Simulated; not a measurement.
The numbers below are computed, except where a source is named.
The tungsten ion W3+, configuration [Xe] 4f14 5d2.75 5f0.25 (fractional occupations, a model configuration). Level of theory: Dirac Kohn-Sham, OLYP, spin-unpolarised, spherical densities, finite nucleus; open shells fill j = l - 1/2 first; Fermi nuclear charge, rms radius 5.3658 fm (a radial shooting solver on a logarithmic mesh with Libxc functionals).

Unscreened Slater integrals over Kohn-Sham orbitals (cm^-1). Large and small components are both included. Empty in this configuration: 5d5/2.

\begin{tabular}{lr}
integral & value \\ \hline
F0(5f5/2,5f5/2) & 44966 \\
F2(5f5/2,5f5/2) & 23987 \\
F4(5f5/2,5f5/2) & 15754 \\
F0(5f5/2,5d3/2) & 56604 \\
F2(5f5/2,5d3/2) & 15618 \\
G1(5f5/2,5d3/2) & 11311 \\
G3(5f5/2,5d3/2) & 6751.2 \\
F0(5f5/2,4f7/2) & 58417 \\
F2(5f5/2,4f7/2) & 3614.3 \\
F4(5f5/2,4f7/2) & 1036.4 \\
G2(5f5/2,4f7/2) & 859.63 \\
G4(5f5/2,4f7/2) & 613.98 \\
G6(5f5/2,4f7/2) & 461.05 \\
F0(5f5/2,4f5/2) & 58433 \\
F2(5f5/2,4f5/2) & 3539.6 \\
F4(5f5/2,4f5/2) & 1014.5 \\
G0(5f5/2,4f5/2) & 890.19 \\
G2(5f5/2,4f5/2) & 858.92 \\
G4(5f5/2,4f5/2) & 611.57 \\
F0(5f5/2,5d5/2) & 56496 \\
F2(5f5/2,5d5/2) & 16123 \\
F4(5f5/2,5d5/2) & 8009.0 \\
G1(5f5/2,5d5/2) & 12102 \\
G3(5f5/2,5d5/2) & 7216.8 \\
G5(5f5/2,5d5/2) & 5031.4 \\
F0(5d3/2,5d3/2) & 116310 \\
F2(5d3/2,5d3/2) & 60803 \\
F0(5d3/2,4f7/2) & 149300 \\
F2(5d3/2,4f7/2) & 36035 \\
G3(5d3/2,4f7/2) & 12412 \\
G5(5d3/2,4f7/2) & 9652.5 \\
F0(5d3/2,4f5/2) & 149540 \\
F2(5d3/2,4f5/2) & 35510 \\
G1(5d3/2,4f5/2) & 13794 \\
G3(5d3/2,4f5/2) & 12040 \\
F0(5d3/2,5d5/2) & 114760 \\
F2(5d3/2,5d5/2) & 59960 \\
G2(5d3/2,5d5/2) & 59906 \\
G4(5d3/2,5d5/2) & 39668 \\
F0(4f7/2,4f7/2) & 332610 \\
F2(4f7/2,4f7/2) & 160570 \\
F4(4f7/2,4f7/2) & 101250 \\
F6(4f7/2,4f7/2) & 72992 \\
F0(4f7/2,4f5/2) & 335100 \\
F2(4f7/2,4f5/2) & 161810 \\
F4(4f7/2,4f5/2) & 102050 \\
G2(4f7/2,4f5/2) & 161190 \\
G4(4f7/2,4f5/2) & 101670 \\
G6(4f7/2,4f5/2) & 73300 \\
F0(4f7/2,5d5/2) & 145780 \\
F2(4f7/2,5d5/2) & 34223 \\
F4(4f7/2,5d5/2) & 16156 \\
G1(4f7/2,5d5/2) & 13181 \\
G3(4f7/2,5d5/2) & 11534 \\
G5(4f7/2,5d5/2) & 8999.2 \\
F0(4f5/2,4f5/2) & 337650 \\
F2(4f5/2,4f5/2) & 163110 \\
F4(4f5/2,4f5/2) & 102880 \\
F0(4f5/2,5d5/2) & 146010 \\
F2(4f5/2,5d5/2) & 33716 \\
F4(4f5/2,5d5/2) & 15810 \\
G1(4f5/2,5d5/2) & 12638 \\
G3(4f5/2,5d5/2) & 11161 \\
G5(4f5/2,5d5/2) & 8730.0 \\
F0(5d5/2,5d5/2) & 113290 \\
F2(5d5/2,5d5/2) & 59221 \\
F4(5d5/2,5d5/2) & 39205 \\
\end{tabular}

Run time: the run behind this took 0.22 s of wall time on one thread (processor not recorded).
